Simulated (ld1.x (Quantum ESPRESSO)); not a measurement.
# What one change does to a pseudopotential (americium (Am), TM)

| Item | Value |
| --- | --- |
| Element | americium (Am) |
| Generator | ld1.x (Quantum ESPRESSO) 7.5 |
| Type | norm-conserving Troullier–Martins (Kleinman–Bylander form) |
| Functional | PBE |
| Relativity | scalar-relativistic |
| Frozen core | [Xe] 4f14 5d10 |
| Valence charge | 17 |
| Reference configuration | 5f7 6s2 6p6 6d0 7s1.75 7p0.25 |
| Partial waves | 6p (bound): rc 2.00 bohr; 6d (bound, empty): rc 4.00 bohr; 5f (bound): rc 1.40 bohr; 6s (bound): rc 1.30 bohr |
| Local potential | the s channel |
| Core correction | none |

Occupied shells without a wave of their own: 7p, 7s. They enter only through the test configuration that unscreens the potential.

Change: all radii scaled by about 1.29 (s 1.68, p 2.58, d 5.16, f 1.80 bohr).

Cutoffs: the cutoffs (Ry, on a coarse ladder) from which the occupation-weighted sum of valence levels, in a spherical-Bessel basis at the reference potential, stays within 10 and 1 mRy of its value at 400 Ry; they do not see the model core or the augmentation charge, which bear on the density cutoff. Errors are all-electron minus pseudo energies relative to the spin-unpolarised reference configuration.

**Question.** How do hardness, ghosts and transferability respond?

**Answer.** The potential gets softer (140 Ry and 160 Ry → 100 Ry and 140 Ry); of the 7 tests that both files solve, the error grows in 7 and shrinks in 0 by more than 15 % and 0.3 meV (median size 103.0 → 310.1 meV); neither file shows a bound ghost. A larger radius leaves more room for a smooth pseudo-wave, so fewer plane waves are needed. More of the atom is replaced by a form fitted at one configuration, so other configurations suffer.

```tsv
quantity	base	changed
cutoff, loose	140 Ry	100 Ry
cutoff, tight	160 Ry	140 Ry
loose cutoff by channel (10 mRy a level)	p 25 Ry, f 110 Ry, s 55 Ry	p 10 Ry, f 80 Ry, s 45 Ry
bound ghosts	none	none
largest miss of a reference level, eV	0.06	0.15
error for 5f7 6s2 6p6 6d0 7s2 7p0, meV [ΔE -0.74 eV]	+14	+30
error for 5f7 6s2 6p6 6d0 7s1 7p0, meV [ΔE 5.65 eV]	-72	-163
error for 5f7 6s2 6p6 6d0 7s0 7p0, meV [ΔE 17.53 eV]	-212	-478
error for 5f6 6s2 6p6 6d1 7s1 7p0, meV [ΔE 8.94 eV]	-103	-310
error for 5f6 6s2 6p6 6d0 7s0 7p0, meV [ΔE 40.22 eV]	-293	-656
error for 5f7 6s2 6p6 6d1 7s0 7p0, meV [ΔE 8.03 eV]	-147	-339
error for 5f6 6s2 6p6 6d0 7s2 7p0, meV [ΔE 7.18 eV]	+65	+152
```

Base: The 7p, 7s levels have no wave, so the channel is fitted at the deeper level alone: the likely source of the large errors. Changed file: The 7p, 7s levels have no wave, so the channel is fitted at the deeper level alone: the likely source of the large errors.

Timing: of two timed runs behind this, the shorter took 2.8 s of wall time and the longer 3.9 s, on one thread (processor not recorded).
